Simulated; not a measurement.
Born–Oppenheimer molecular dynamics of C2H6Si2 (10 atoms, charge 0, multiplicity 1). It goes on from the last frame of an earlier run, with new velocities.

Method: RKS PBE/def2-SVP.

- ensemble: NVT, Langevin thermostat
- time step: 1 fs
- steps asked: 150
- set temperature: 500 K
- friction: 0.05 /fs
- seed: 146617

First frame:

```xyz
10
Properties=species:S:1:pos:R:3
C -1.962 1.270 -1.488
Si -0.357 1.340 -1.019
C 1.008 0.159 -0.307
Si 0.393 -1.057 0.989
H -2.944 1.683 -1.313
H 1.907 0.774 0.044
H 1.357 -0.417 -1.161
H -0.354 -2.127 0.210
H -0.416 -0.511 2.067
H 1.654 -1.843 1.605
```

Q: What does the run give?

A: All steps were run.

* steps done: 150
* time covered: 150 fs
* mean temperature over the second half: 512 K
* spread of the potential energy over the second half: 13.4 meV per atom
* mean potential energy of the second half above the start: 10.4 meV per atom

A run of 0.15 ps of so small a system gives no equilibrium averages.

Q: What happens to the structure?

A: The same pairs are bonded in the first frame and the last. Pairs count as bonded within 1.25 times the sum of covalent radii (0.12 Å more for H–H). This is one draw of velocities; another would differ in detail.

Q: How do temperature and energy run in time?

A: 
| time (fs) | T (K) | potential energy less start (eV) |
| --- | --- | --- |
| 0 | 450 | 0.000 |
| 5 | 457 | 0.031 |
| 10 | 428 | 0.372 |
| 15 | 685 | 0.137 |
| 20 | 658 | 0.201 |
| 25 | 485 | 0.155 |
| 30 | 539 | -0.048 |
| 35 | 435 | -0.046 |
| 40 | 413 | 0.058 |
| 45 | 308 | 0.078 |
| 50 | 527 | 0.067 |
| 55 | 567 | -0.059 |
| 60 | 545 | 0.241 |
| 65 | 556 | 0.327 |
| 70 | 371 | 0.708 |
| 75 | 532 | 0.509 |
| 80 | 522 | 0.287 |
| 85 | 530 | 0.211 |
| 90 | 680 | 0.097 |
| 95 | 535 | 0.198 |
| 100 | 450 | 0.326 |
| 105 | 646 | 0.063 |
| 110 | 400 | -0.013 |
| 115 | 421 | 0.089 |
| 120 | 371 | 0.127 |
| 125 | 361 | 0.292 |
| 130 | 660 | 0.001 |
| 135 | 636 | -0.125 |
| 140 | 430 | 0.049 |
| 145 | 316 | 0.067 |
| 150 | 531 | -0.067 |

The run took 5.9 min on 2 threads of Arm Neoverse N1, on a shared host, peak memory 0.12 GiB.
